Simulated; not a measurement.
The cadmium ion Cd5+, configuration [Kr] 4d6 5d1 (not the ground configuration).

Method: scalar-relativistic Kohn-Sham, PBEsol, spin-unpolarised, spherical densities, finite nucleus; Fermi nuclear charge, rms radius 4.6087 fm; computed with a radial shooting solver on a logarithmic mesh with Libxc functionals.

Energy parts (hartree):
| part | energy |
|---|---|
| total | -5583.07968 |
| kinetic | 5809.49047 |
| electron-nucleus | -13369.12507 |
| Hartree | 2125.14938 |
| exchange-correlation | -148.59446 |

Orbitals (lengths in bohr, moments of r in powers of bohr; <r^-3> diverges for s and p1/2):
| orbital | occ. | eigenvalue (hartree) | <r^4> | <r^-3> | <1/r> |
|---|---|---|---|---|---|
| 1s | 2 | -977.4281 | 4.070e-06 | - | 50.62 |
| 2s | 2 | -147.8757 | 0.0007182 | - | 11.52 |
| 2p | 6 | -133.0476 | 0.0005151 | 4065 | 11.11 |
| 3s | 2 | -30.13386 | 0.03299 | - | 4.062 |
| 3p | 6 | -25.26993 | 0.03511 | 736.6 | 3.871 |
| 3d | 10 | -17.65714 | 0.03289 | 101.0 | 3.645 |
| 4s | 2 | -6.91336 | 1.024 | - | 1.608 |
| 4p | 6 | -5.43898 | 1.425 | 135.5 | 1.470 |
| 4d | 6 | -3.25594 | 3.057 | 13.81 | 1.214 |
| 5s | 0 | -2.24764 | 26.19 | - | 0.6734 |
| 5p | 0 | -1.84786 | 41.63 | 25.63 | 0.5960 |
| 5d | 1 | -1.29057 | 103.4 | 2.505 | 0.4745 |

The highest occupied level is 5d at -35.118 eV. The configuration is held as typed, so some empty levels lie below it. Summed over all electrons, <r^2> = 26.88 bohr^2, which gives a Langevin (diamagnetic) susceptibility term of -21.3 x 10^-6 cm^3/mol. The density falls to 0.001 e/bohr^3 at r = 3.85 bohr. The electron density at the nucleus is 1.634e+05 e/bohr^3 (large components only).

Cost: the calculation behind this took 0.1 s of wall time on one thread (processor not recorded).
